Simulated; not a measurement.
Reactions of `BN([SiH2][SiH3])[SiH2]Cl`.

Calculated with an electronic-structure code (gas phase, PBE0-D4/def2-TZVP geometries, no zero-point term in ΔE). CCSD(T)/CBS adds triple-zeta CCSD(T) − MP2 to the extrapolated MP2 energy (def2 sets, frozen cores). This one scheme is used for every species. No spin–orbit coupling; open shells (•) take unrestricted orbitals. For Se outer-core shells are correlated without core-valence functions, which leaves a few kJ/mol of doubt a bond. Scalar relativity is left out up to krypton. One conformer a species, not always the lowest.

Order these by ΔE at CCSD(T)/CBS, lowest first. (An estimate is asked.)
A. `BN([SiH2][SiH3])[SiH2]Cl` → `[SiH3]`• + `BN([SiH2])[SiH2]Cl`•
B. `BN([SiH2][SiH3])[SiH2]Cl` + `N#CO` → `BOC#N` + `[SiH3][SiH2]N[SiH2]Cl`
C. `BN([SiH2][SiH3])[SiH2]Cl` + `[SiH3]N[SiH3]` → `[SiH3]N([SiH3])[SiH2]Cl` + `BN[SiH2][SiH3]`
D. `BN([SiH2][SiH3])[SiH2]Cl` + `O[SiH](F)[SeH]` → `F[SiH]([SeH])O[SiH3]` + `BN([SiH3])[SiH2]Cl`
E. `BN([SiH2][SiH3])[SiH2]Cl` + `OBF` → `BOBF` + `[SiH3][SiH2]N[SiH2]Cl`
F. `BN([SiH2][SiH3])[SiH2]Cl` + `BS` → `BS[SiH3]` + `BN([SiH3])[SiH2]Cl`

D (-24.2 kcal/mol), F (-11.7 kcal/mol), C (-4.1 kcal/mol), B (-0.7 kcal/mol), E (+2.2 kcal/mol), A (+80.2 kcal/mol).

Largest T1 diagnostic: 0.016, for `BOC#N`.

Wall times of runs on species here: PBE0-D4/def2-TZVP vibrational analysis (15 runs), 8 s to 6.3 min each. They ran on 2 to 4 threads of various AMD EPYC, Arm Neoverse and Intel Xeon processors (where recorded), plus one NVIDIA H100 GPU for one of the runs. Some shared hosts and GPUs; development build.
